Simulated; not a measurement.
Reactions of `[SiH3][Ga]1[O][SiH2][S]1`.

Isolated molecules relaxed with PBE0-D4/def2-TZVP; ΔE leaves out vibrations. CBS: MP2 limit from def2 TZ/QZ plus the TZ coupled-cluster correction, frozen cores. This one scheme is used for every species, atoms too. No spin–orbit coupling; open shells (•) take unrestricted orbitals. Spin–orbit coupling would lower the free atoms: a little for O, S, Si; clearly for Ga. For Ga outer-core shells are correlated without core-valence functions, so the limit isn't a true one: a few kJ/mol of doubt a bond, and 10 to 20 or more in all where bonds break to atoms. Scalar relativity is left out up to krypton. Each species was taken in one conformer, which may not be the lowest.

Task: Order these by ΔE at CCSD(T)/CBS, lowest first. (An estimate is asked.)
A. `[SiH3][Ga]1[O][SiH2][S]1` + `CCN` → `CCN[SiH3]` + `[O]1[SiH2][S][GaH]1`
B. `[SiH3][Ga]1[O][SiH2][S]1` + `[OH][Ga]([OH])[Cl]` → `[OH][Ga]([Cl])[O][SiH3]` + `[O]1[SiH2][S][GaH]1`
C. `[SiH3][Ga]1[O][SiH2][S]1` → `[O]1[SiH2][S][GaH]1` + `[SiH2]`
D. `[SiH3][Ga]1[O][SiH2][S]1` → Ga• + 5 H• + O• + S• + 2 Si•
E. `[SiH3][Ga]1[O][SiH2][S]1` + `NC(=O)S` → `O=C(S)N[SiH3]` + `[O]1[SiH2][S][GaH]1`
F. `[SiH3][Ga]1[O][SiH2][S]1` + H₂ → `[O]1[SiH2][S][GaH]1` + SiH₄
G. `[SiH3][Ga]1[O][SiH2][S]1` + `CB(O)S` → `CB(S)O[SiH3]` + `[O]1[SiH2][S][GaH]1`

Result: B (-65.5 kJ/mol), G (-52.3 kJ/mol), E (-22.0 kJ/mol), A (-12.4 kJ/mol), F (+12.7 kJ/mol), C (+268.7 kJ/mol), D (+3217.2 kJ/mol).

Largest T1 diagnostic: 0.015, for `NC(=O)S`.

Wall times of runs on species here (2 to 13 atoms): PBE0-D4/def2-TZVP relaxation (13 runs), 0.15 s to 1.7 min each on 2 to 4 threads, plus one NVIDIA H100 GPU for 2 of the runs; PBE0-D4/def2-TZVP vibrational analysis (11 runs), 0.15 s to 5 min each on 2 to 4 threads, plus one NVIDIA H100 GPU for one of the runs. They ran on various AMD EPYC and Arm Neoverse processors (where recorded). Some hosts and some GPUs were shared, so the times are rough. The program was a development build.
